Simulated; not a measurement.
Relaxation path of BFH (intended: SMILES [BH]F) (positions of B1 and F2 exchanged). Method: frozen-core CCSD(T)/def2-TZVP, unrestricted as run.

```xyz
3

B      1.0911    -0.1959    -0.0028
F     -0.0581     0.4254     0.0284
H     -1.0330    -0.2295    -0.0255
```
Charge 0, spin multiplicity 2.

Energy above the end point at the optimiser's evaluations (trial steps that it rejected included):

(evaluation, kcal/mol): (1, 55.56); (2, 35.02); (3, 14.24); (4, 5.42); (5, 2.55); (6, 1.24); (7, 0.42); (8, 0.23); (9, 0.11); (10, 0.10); (12, 0.03); (13, 0.02); (14, 0.01); (15, 0.01); (16, 0.00); (17, 0.00); (18, 0.00); (19, 0.00); (20, 0.00); (21, 0.00)

Distances along the way (Å):

| evaluation | F2–H3 | B1–H3 |
|---|---|---|
| 1 | 1.18 | 2.12 |
| 5 | 2.22 | 3.17 |
| 9 | 3.08 | 4.01 |
| 13 | 3.48 | 4.33 |
| 17 | 3.88 | 4.63 |
| 21 | 4.08 | 4.80 |

Outcome: it ends as separated BF + H (closest contact F2···H3 4.1 Å); very flat minimum (lowest mode 4 cm⁻¹; its symmetry is not resolved) (Cs). Which piece holds the spin is not read from the run. Distances between the pieces and their soft modes are only loosely converged. Another start of this set ends 48.5 kcal/mol lower at this level (the intended structure, SMILES [BH]F; Cs). <S²> of the reference = 0.75.
